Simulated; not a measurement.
Results of a calculation; reference values are marked as such.
Species: S I. Configuration: [Ne] 3s2 3p4 (the NIST ground configuration). Code: a radial shooting solver on a logarithmic mesh with Libxc functionals. Model: Dirac Kohn-Sham, BLYP, spin-unpolarised, spherical densities, point nucleus; open shells fill j = l - 1/2 first.

Normalised radial functions P(r) = r R(r) (large component), r in bohr:

```
   r/bohr * 2s1/2, o 2p1/2, + 3p3/2 (the largest magnitude, 1.48, reaches the edge; | marks zero, & curves that meet)
 0.004027                             & *
 0.005161                             &  *
 0.006561                             &   *
 0.008407                             &    *
  0.01077                             &     *
  0.01381                             &      *
  0.01769                             +o      *
  0.02249                             +o        *
  0.02882                             + o        *
  0.03693                             |+o         *
  0.04733                             |+  o        *
  0.06065                             |+    o     *
   0.0771                             | +     o  *
   0.0988                             |  +   *   o
   0.1266                             |*  +          o
   0.1622                       *     |    +             o
   0.2062              *              |     +                o
   0.2643       *                     |     +                   o
   0.3387  *                          |     +                   o
    0.434  *                          |   +                    o
   0.5562      *                      |+                  o
    0.707             *            +  |             o
    0.906                    *+       |        o
    1.161                  +      *   |   o
    1.488                +           *|o
    1.907                +            &
    2.424                   +         &
    3.106                      +      &
     3.98                         +   &
      5.1                           + &
    6.536                            +&
```

2s1/2: eigenvalue -211.52 eV, 1 radial node at r = 0.132 bohr, <r> = 0.479 bohr, 90 % of the charge inside 0.752 bohr. 2p1/2: eigenvalue -157.37 eV, 0 radial nodes, <r> = 0.441 bohr, 90 % of the charge inside 0.736 bohr. 3p3/2: eigenvalue -6.827 eV, 1 radial node at r = 0.580 bohr, <r> = 2.08 bohr, 90 % of the charge inside 3.33 bohr.

Cost: the calculation behind this took 0.07 s (wall time) on one thread (processor not recorded).
